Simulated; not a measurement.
Species: SiH$_{2}$Br$_{2}$, charge 0, singlet. SiH2Br2 (dibromosilane, SMILES Br[SiH2]Br).
B3LYP-D3(BJ)/def2-TZVP minimum from the program:
```
Si
H 1 1.4707
H 1 1.4707 2 112.63
Br 1 2.2217 2 108.35 3 119.84
Br 1 2.2217 2 108.35 3 -119.84
```

Atomisation energy term by term, kcal/mol (programs: the program). Open shells are spin-unrestricted; no spin-orbit coupling. Cores are frozen in correlated methods (noble-gas shells, and filled d and f shells in the p block). No relativity. CBS(X,Y): correlation extrapolated as X^-3, Hartree-Fock from the larger set. A bracket is a step between two methods taken in the basis named. For partners of very few electrons the exact lower level stands in for a higher one. Spin-orbit terms, left out, reach several kcal/mol for Br and I, and more for heavier atoms.

| term | basis | kcal/mol |
|---|---|---|
| Hartree-Fock | def2-QZVPP | 246.32 |
| CCSD correlation | CBS(def2-TZVPP,def2-QZVPP) | 75.97 |
| (T) | CBS(def2-TZVPP,def2-QZVPP) | 5.77 |
| CCSDT(Q) - CCSD(T) | def2-SVP | 0.26 |
| minus zero-point energy | B3LYP-D3(BJ)/def2-TZVP, harmonic | -12.23 |
| sum: D0 |  | 316.1 |
